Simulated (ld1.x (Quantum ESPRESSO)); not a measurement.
PBE PAW dataset for terbium (Tb), scalar-relativistic all-electron reference.

The input file (ld1.x (Quantum ESPRESSO) 7.5):

```
&input
   title='Tb', zed=65., rel=1, dft='PBE', iswitch=3,
   config='[Xe] 4f9 5d0 6s2 6p0',
   nld=4, rlderiv=2.65, eminld=-5.0, emaxld=5.0, deld=0.02
 /
 &inputp
   pseudotype=3, lpaw=.true., tm=.true., lloc=-2, rcloc=1.60,
   nlcc=.true., new_core_ps=.true.,
   which_augfun='BESSEL', rmatch_augfun=1.15,
   file_pseudopw='Tb.UPF', file_wfcaegen='ae.wfc', file_wfcncgen='nc.wfc', file_beta='beta', file_chi='chi', file_wfcusgen='us.wfc'
 /
8
5S  1  0   2.00   0.00  2.05  2.15  0.0
6S  2  0   2.00   0.00  2.05  2.15  0.0
5P  2  1   6.00   0.00  2.10  2.45  0.0
6P  3  1   0.00   0.00  2.10  2.45  0.0
5D  3  2   0.00   0.00  2.00  2.25  0.0
5D  3  2   0.00   1.80  2.00  2.25  0.0
4F  4  3   9.00   0.00  1.05  1.15  0.0
4F  4  3   0.00   4.65  1.05  1.15  0.0
 &test
   configts(1)='4f9 5s2 5p6 5d0 6s2 6p0'
 /
```

Command:

```bash
ld1.x < Tb.in > Tb.out
```

Resulting log (shortened: banner, matrices, multipoles, cross overlaps and the repeated all-electron block are left out):

```
Program LD1 v.7.5
     --------------------------- All-electron run ----------------------------

     Tb
     scalar relativistic calculation

     atomic number is 65.00
     dft =PBE   lsd =0 sic =0 latt =0  beta=0.20 tr2=1.0E-14
     Exchange-correlation= PBE
                           (   1   4   3   4   0   0   0)
     mesh =1263 r(mesh) =  99.54529 a.u. xmin = -7.00 dx = 0.01250
     1 Ry =  13.60569312 eV, c = 137.03599908

     n l     nl                  e(Ry)          e(Ha)          e(eV)
     1 0     1S 1( 2.00)     -3811.8057     -1905.9029    -51862.2592
     2 0     2S 1( 2.00)      -631.8709      -315.9354     -8597.0414
     2 1     2P 1( 6.00)      -561.4285      -280.7143     -7638.6239
     3 0     3S 1( 2.00)      -140.1452       -70.0726     -1906.7726
     3 1     3P 1( 6.00)      -118.4253       -59.2126     -1611.2582
     4 0     4S 1( 2.00)       -27.7556       -13.8778      -377.6348
     4 1     4P 1( 6.00)       -20.6065       -10.3033      -280.3658
     3 2     3D 1(10.00)       -90.1443       -45.0722     -1226.4764
     5 0     5S 1( 2.00)        -3.4900        -1.7450       -47.4834
     5 1     5P 1( 6.00)        -1.8249        -0.9125       -24.8292
     4 2     4D 1(10.00)       -10.7983        -5.3992      -146.9188
     4 3     4F 1( 9.00)        -0.2226        -0.1113        -3.0293
     5 2     5D 1( 0.00)        -0.0956        -0.0478        -1.3001
     6 0     6S 1( 2.00)        -0.2723        -0.1361        -3.7045
     6 1     6P 1( 0.00)        -0.0861        -0.0431        -1.1719

     final scf error:  8.7E-15 reached in  29 iterations

     Etot =  -23417.890058 Ry,  -11708.945029 Ha, -318616.625721 eV

     Ekin =   25206.987023 Ry,   12603.493512 Ha,  342958.529993 eV
     Encl =  -57232.422066 Ry,  -28616.211033 Ha, -778686.771317 eV
     Eh   =    9119.289929 Ry,    4559.644965 Ha,  124074.260276 eV
     Exc  =    -511.744945 Ry,    -255.872472 Ha,   -6962.644673 eV

     normalization and overlap integrals

     s(1S/1S) =  1.000000  <r> =   0.0215  <r2> =    0.0006  r(max) =   0.0136
     s(2S/2S) =  1.000000  <r> =   0.0915  <r2> =    0.0099  r(max) =   0.0772
     s(2P/2P) =  1.000000  <r> =   0.0809  <r2> =    0.0080  r(max) =   0.0632
     s(3S/3S) =  1.000000  <r> =   0.2393  <r2> =    0.0655  r(max) =   0.2205
     s(3P/3P) =  1.000000  <r> =   0.2381  <r2> =    0.0657  r(max) =   0.2150
     s(4S/4S) =  1.000000  <r> =   0.5414  <r2> =    0.3309  r(max) =   0.5031
     s(4P/4P) =  1.000000  <r> =   0.5736  <r2> =    0.3743  r(max) =   0.5289
     s(3D/3D) =  1.000000  <r> =   0.2165  <r2> =    0.0551  r(max) =   0.1761
     s(5S/5S) =  1.000000  <r> =   1.3267  <r2> =    1.9829  r(max) =   1.1772
     s(5P/5P) =  1.000000  <r> =   1.5733  <r2> =    2.8232  r(max) =   1.3507
     s(4D/4D) =  1.000000  <r> =   0.6238  <r2> =    0.4517  r(max) =   0.5491
     s(4F/4F) =  1.000000  <r> =   0.9101  <r2> =    1.1651  r(max) =   0.5561
     s(5D/5D) =  1.000000  <r> =   3.4626  <r2> =   15.4701  r(max) =   2.1183
     s(6S/6S) =  1.000000  <r> =   4.1636  <r2> =   19.7612  r(max) =   3.5364
     s(6P/6P) =  1.000000  <r> =   5.9742  <r2> =   41.2636  r(max) =   4.8337

     ------------------------ End of All-electron run ------------------------

     --------------------- Generating PAW atomic setup --------------------

      Generating local potential from pseudized AE potential:
      Matching radius rcloc =   1.6000
      Enforcing V''(0)=0 (lloc=-2)

      Local pseudo, rcloc= 1.609 Estimated cut-off energy=    12.23 Ry

      Computing core charge for nlcc:

       r > 0.79 : true rho core
      Core charge pseudized with two Bessel functions
      Integrated core pseudo-charge :  26.69
      Wfc-us  5S rcutus= 2.172  Estimated cut-off energy=    11.73 Ry
      Wfc-us  6S rcutus= 2.172  Estimated cut-off energy=    23.65 Ry
      Wfc-us  5P rcutus= 2.461  Estimated cut-off energy=    14.04 Ry
      Wfc-us  6P rcutus= 2.461  Estimated cut-off energy=    25.80 Ry
      Wfc-us  5D rcutus= 2.227  Estimated cut-off energy=    22.42 Ry
      Wfc-us  5D rcutus= 2.227  Estimated cut-off energy=    30.30 Ry
      Wfc-us  4F rcutus= 1.163  Estimated cut-off energy=   116.66 Ry
      Wfc-us  4F rcutus= 1.163  Estimated cut-off energy=   199.72 Ry

     Required augmentation: BESSEL   radius:    1.150000
     Suggested rho cutoff for augmentation: 114.39 Ry

     Estimated PAW energy = -728.466396 Ryd

     ------------------- End of pseudopotential generation -------------------

     Computing logarithmic derivative in   2.63632
     Computing logarithmic derivative in   2.63632
     Computing the partial wave expansion
     R is outside the sphere for l=    0 j= 0.00
     R is outside the sphere for l=    0 j= 0.00
     R is outside the sphere for l=    1 j= 0.00
     R is outside the sphere for l=    1 j= 0.00
     R is outside the sphere for l=    2 j= 0.00
     R is outside the sphere for l=    2 j= 0.00
     R is outside the sphere for l=    3 j= 0.00
     R is outside the sphere for l=    3 j= 0.00

     ---------------------- Testing the pseudopotential ----------------------

     Tb
     scalar relativistic calculation

     atomic number is 65.00   valence charge is 19.00
     dft = SLA  PW   PBX  PBC   lsd =0 sic =0 latt =0  beta=0.20 tr2=1.0E-14
     mesh =1263 r(mesh) =  99.54529 xmin = -7.00 dx = 0.01250

     n l     nl             e AE (Ry)        e PS (Ry)    De AE-PS (Ry)
     4 3     4F   1( 9.00)       -0.22265       -0.22270        0.00005
     1 0     5S   1( 2.00)       -3.48997       -3.49005        0.00008
     2 1     5P   1( 6.00)       -1.82491       -1.82497        0.00005
     3 2     5D   1( 0.00)       -0.09556       -0.09560        0.00004
     2 0     6S   1( 2.00)       -0.27228       -0.27231        0.00004
     3 1     6P   1( 0.00)       -0.08613       -0.08616        0.00003

     eps = 7.8E-15  iter = 12

     Etot =  -23417.890058 Ry,  -11708.945029 Ha, -318616.625721 eV
     Etotps =  -728.466363 Ry,    -364.233181 Ha,   -9911.289780 eV

     Ekin =     492.772572 Ry,     246.386286 Ha,    6704.512400 eV
     Encl =    -953.926469 Ry,    -476.963234 Ha,  -12978.830796 eV
     Ehrt =     244.432537 Ry,     122.216268 Ha,    3325.674084 eV
     Ecxc =    -511.745003 Ry,    -255.872501 Ha,   -6962.645468 eV
     (Ecc =    -101.687881 Ry,     -50.843940 Ha,   -1383.534101 eV)

     ---------------------- End of pseudopotential test ----------------------
```

The ghost test of this file was not conclusive. Its overlap operator is not positive definite in a basis up to 400 Ry (lowest eigenvalue p -0.0012), so the file is unfit for use: the generalised eigenproblem breaks down once the basis is large enough, and its test numbers describe a broken file.

Generation and configuration tests took about 4.1 s on one core of a shared server CPU.

Transferability test of the new file with ld1.x, input:

```
&input
   title='Tb', zed=65., rel=1, dft='PBE', iswitch=2,
   config='[Xe] 4f9 5d0 6s2 6p0'
 /
 &test
   file_pseudo='Tb.UPF', nconf=8,
   configts(1)='4f9 5s2 5p6 5d0 6s2 6p0',
   configts(2)='4f9 5s2 5p6 5d0 6s1 6p0',
   configts(3)='4f9 5s2 5p6 5d0 6s0 6p0',
   configts(4)='4f8 5s2 5p6 5d0 6s0 6p0',
   configts(5)='4f9 5s2 5p6 5d0 6s1.5 6p0',
   configts(6)='4f9 5s2 5p5 5d0 6s2 6p0',
   configts(7)='4f9 5s1 5p6 5d0 6s2 6p0',
   configts(8)='4f8 5s2 5p6 5d1 6s2 6p0'
 /
```

```bash
ld1.x < Tb.test.in > Tb.test.out
```

Pseudopotential blocks of its output, shortened (energy terms left out; the distinct warnings before each block abridged to one line each):

```
     ---------------------- Testing the pseudopotential ----------------------

     n l     nl             e AE (Ry)        e PS (Ry)    De AE-PS (Ry)
     4 3     4F   1( 9.00)       -0.22265       -0.22270        0.00005
     1 0     5S   1( 2.00)       -3.48997       -3.49005        0.00008
     2 1     5P   1( 6.00)       -1.82491       -1.82497        0.00005
     3 2     5D   1( 0.00)       -0.09556       -0.09560        0.00004
     2 0     6S   1( 2.00)       -0.27228       -0.27231        0.00004
     3 1     6P   1( 0.00)       -0.08613       -0.08616        0.00003

     eps = 7.3E-15  iter = 12

     Etot =  -23417.890058 Ry,  -11708.945029 Ha, -318616.625721 eV
     Etotps =  -728.466363 Ry,    -364.233181 Ha,   -9911.289779 eV

     ---------------------- End of pseudopotential test ----------------------

          ---------------------- Testing the pseudopotential ----------------------

     n l     nl             e AE (Ry)        e PS (Ry)    De AE-PS (Ry)
     4 3     4F   1( 9.00)       -0.68946       -0.69151        0.00205
     1 0     5S   1( 2.00)       -3.96157       -3.96203        0.00046
     2 1     5P   1( 6.00)       -2.29533       -2.29633        0.00100
     3 2     5D   1( 0.00)       -0.51132       -0.51144        0.00012
     2 0     6S   1( 1.00)       -0.64230       -0.64220       -0.00010
     3 1     6P   1( 0.00)       -0.39677       -0.39646       -0.00031

     eps = 6.0E-16  iter = 17

     Etot =  -23417.437082 Ry,  -11708.718541 Ha, -318610.462666 eV
     Etotps =  -728.013220 Ry,    -364.006610 Ha,   -9905.124467 eV
     dEtot_ae =       0.452976 Ry
     dEtot_ps =       0.453142 Ry,   Delta E=      -0.000166 Ry

     ---------------------- End of pseudopotential test ----------------------

          ---------------------- Testing the pseudopotential ----------------------

     n l     nl             e AE (Ry)        e PS (Ry)    De AE-PS (Ry)
     4 3     4F   1( 9.00)       -1.23653       -1.24053        0.00400
     1 0     5S   1( 2.00)       -4.51437       -4.51543        0.00106
     2 1     5P   1( 6.00)       -2.84375       -2.84576        0.00201
     3 2     5D   1( 0.00)       -0.99868       -0.99897        0.00028
     2 0     6S   1( 0.00)       -1.05344       -1.05312       -0.00032
     3 1     6P   1( 0.00)       -0.73916       -0.73794       -0.00122

     eps = 1.9E-16  iter = 17

     Etot =  -23416.590081 Ry,  -11708.295041 Ha, -318598.938631 eV
     Etotps =  -727.166085 Ry,    -363.583042 Ha,   -9893.598599 eV
     dEtot_ae =       1.299977 Ry
     dEtot_ps =       1.300278 Ry,   Delta E=      -0.000301 Ry

     ---------------------- End of pseudopotential test ----------------------

          BEWARE! Errors in PS-KS equations
     Warning: n=1, l=0 expected 0 nodes, found 1
     Warning: n=2, l=0 expected 1 nodes, found 2
     Warning: n=2, l=1 expected 0 nodes, found 1
     ---------------------- Testing the pseudopotential ----------------------

     n l     nl             e AE (Ry)        e PS (Ry)    De AE-PS (Ry)
     4 3     4F   1( 8.00)       -2.51531       -2.58246        0.06714  !
     1 0     5S   1( 2.00)       -5.62160       -5.71241        0.09081  !
     2 1     5P   1( 6.00)       -3.87641       -3.76863       -0.10777  !
     3 2     5D   1( 0.00)       -1.82132       -1.82132        0.00000
     2 0     6S   1( 0.00)       -1.67715       -1.67715        0.00000
     3 1     6P   1( 0.00)       -1.27135       -1.27135        0.00000

     eps = 1.3E-15  iter = 38

     Etot =  -23414.730379 Ry,  -11707.365190 Ha, -318573.636100 eV
     Etotps =  -522.737193 Ry,    -261.368597 Ha,   -7112.201838 eV
     dEtot_ae =       3.159679 Ry
     dEtot_ps =     205.729169 Ry,   Delta E=    -202.569490 Ry

     ---------------------- End of pseudopotential test ----------------------

          ---------------------- Testing the pseudopotential ----------------------

     n l     nl             e AE (Ry)        e PS (Ry)    De AE-PS (Ry)
     4 3     4F   1( 9.00)       -0.44488       -0.44586        0.00097
     1 0     5S   1( 2.00)       -3.71441       -3.71464        0.00023
     2 1     5P   1( 6.00)       -2.04906       -2.04954        0.00048
     3 2     5D   1( 0.00)       -0.29307       -0.29313        0.00006
     2 0     6S   1( 1.50)       -0.45114       -0.45112       -0.00003
     3 1     6P   1( 0.00)       -0.23475       -0.23466       -0.00009

     eps = 8.1E-15  iter = 17

     Etot =  -23417.709843 Ry,  -11708.854922 Ha, -318614.173770 eV
     Etotps =  -728.286073 Ry,    -364.143037 Ha,   -9908.836822 eV
     dEtot_ae =       0.180215 Ry
     dEtot_ps =       0.180289 Ry,   Delta E=      -0.000074 Ry

     ---------------------- End of pseudopotential test ----------------------
```

The test run then stopped with an error in new_paw_hamiltonian: “negative rho”.
